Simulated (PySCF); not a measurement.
**LiAt at RHF-CCSD(T)**

Computed with RHF-CCSD(T); Li cc-pVDZ, At cc-pVDZ-PP with ECP60; scalar-relativistic core potentials (PySCF 2.14).

```json
{
 "state": "¹Σ⁺ (singlet), closed shell",
 "bond length": "2.525 Å",
 "harmonic wavenumber": "464 cm⁻¹",
 "force constant": "0.862 mdyn/Å",
 "rotational constant Be": "0.3895 cm⁻¹",
 "anharmonicity ωexe": "2.22 cm⁻¹",
 "vibration–rotation constant αe": "0.00305 cm⁻¹",
 "well depth De to Li + At": "3.27 eV",
 "dissociation energy D0": "3.24 eV"
}
```

Correlated steps freeze 4 core orbitals. Correlated levels converge slowly with the basis: in double zeta they bind strong bonds too weakly, by up to about 1 eV, and carry superposition errors of some tenths. These are scalar-relativistic numbers at best; spin–orbit coupling would shift them, the dissociation energy most. Where the molecule has an RHF reference, its open-shell atoms are computed with UHF.
